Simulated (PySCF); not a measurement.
CH10FNSi3, SMILES [SiH2](C)[Si@H]([SiH2]F)N.

The structure is a stationary point at PBE-D3(BJ)/def2-SVP. The structure was generated by enumeration; whether it is a known compound was not checked. The values are those of a single conformer.

Two levels are set side by side: PBE/def2-TZVP (PySCF) and HF/def2-TZVP (PySCF). Same geometry, gas phase. Differences are taken from unrounded values.

```csv
quantity,PBE
orbital gap (eV),4.23
highest occupied level (eV),-6.10
lowest empty level (eV),-1.87
dipole moment (D),1.81
```

Problem. These are the PBE values. What does HF give? (An estimate is asked for; the answer gives what the named calculation found.)

Solution. 
```json
[
 {"quantity": "orbital gap (eV)", "HF": "12.30", "PBE minus HF": "-8.07"},
 {"quantity": "highest occupied level (eV)", "HF": "-10.24", "PBE minus HF": "4.14"},
 {"quantity": "lowest empty level (eV)", "HF": "2.06", "PBE minus HF": "-3.93"},
 {"quantity": "dipole moment (D)", "HF": "1.99", "PBE minus HF": "-0.19"}
]
```

Without exact exchange PBE keeps part of each electron's self-repulsion, which lifts occupied levels and narrows the gap. Differences between two approximate levels are no errors against the true value.

Rough cost on one machine, each run with all the roots and properties that it gave: HF against PBE about 1/7.
